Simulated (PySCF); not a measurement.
A side-by-side comparison of computed properties.

First species: C₃H₁₁NSi₂.
InChI=1S/C3H11NSi2/c4-6(5)3-1-2-3/h3,6H,1-2,4H2,5H3/t6-/m0/s1

Second species: CF3(CH2)2OH, C3H5F3O.
InChI=1S/C3H5F3O/c4-3(5,6)1-2-7/h7H,1-2H2

Levels: wB97X-D/def2-SVPD for dipole moment, HOMO energy, LUMO energy, HOMO–LUMO gap, static isotropic polarisability and electronic spatial extent ⟨r²⟩ about the centre of nuclear charge; TDDFT wB97X-D/def2-SVPD for lowest singlet excitation; TDA wB97X-D/def2-SVPD for lowest triplet excitation (Tamm–Dancoff); ΔSCF wB97X-D/def2-SVPD for vertical ionisation energy; PBE0-D3(BJ)/def2-SVP for rotational constant A and rotational constant C. Geometries: PBE0-D3(BJ)/def2-SVP. Each structure is a single optimised conformer of the isolated species, non-relativistic unless stated. Electronic properties by PySCF.

The conformers computed, where there is a choice (atom-mapped SMILES and torsion angles):
- `[NH2:1][Si@@H:2]([SiH3:3])[CH:4]1[CH2:5][CH2:6]1`: N1–Si2–C4–C5 -47°, H–N1–Si2–Si3 27°, H–N1–Si2–Si3 166°
- `[OH:1][CH2:2][CH2:3][C:4]([F:5])([F:6])[F:7]`: O1–C2–C3–C4 -179°, C2–C3–C4–F5 178°, H–O1–C2–C3 -68°

Problem. Which of the two has the higher static isotropic polarisability, and by how much?

Solution. The first: 99.4 au against 45.1 au, a difference of 54.3 au.

Problem. Which of the two has the higher LUMO energy, and by how much?

Solution. The second: 1.98 eV against 1.70 eV, a difference of 0.28 eV.

Problem. Which has the higher HOMO–LUMO gap?

Solution. The second: 12.50 eV against 11.00 eV, a difference of 1.50 eV.

Problem. Which of the two has the higher T1 energy, and by how much?

Solution. The second: 7.25 eV against 6.07 eV, a difference of 1.18 eV.

Problem. Which has the higher S1 energy?

Solution. The second: 7.52 eV against 6.37 eV, a difference of 1.15 eV.

Problem. Which of the two has the higher vertical ionisation energy, and by how much?

Solution. The second: 11.20 eV against 9.42 eV, a difference of 1.78 eV.

Problem. Which of the two has the higher rotational constant A, and by how much?

Solution. The second: 5.054 GHz against 3.411 GHz, a difference of 1.643 GHz.

Problem. Which has the higher rotational constant C?

Solution. The second: 1.443 GHz against 1.185 GHz, a difference of 0.258 GHz.

On the first: S1 lies 4.63 eV below the HOMO–LUMO gap; its leading configuration is HOMO→LUMO, weight 0.78. The principal polarisabilities are 88.6, 94.7 and 114.9 au; their mean is the isotropic value.

On the second: The 10 singlets span 7.52 to 10.69 eV, and their oscillator strengths add up to 0.26. The principal polarisabilities are 41.9, 43.7 and 49.7 au; their mean is the isotropic value.

Wall-clock times with 12 to 17 atoms in the input: PBE0-D3(BJ)/def2-SVP geometry optimisation (2 runs), 35 s to 2.4 min each; TDDFT wB97X-D/def2-SVPD (2 runs), 53 s to 3.7 min each. They ran on one thread (processor not recorded). This isn't a like-for-like benchmark.
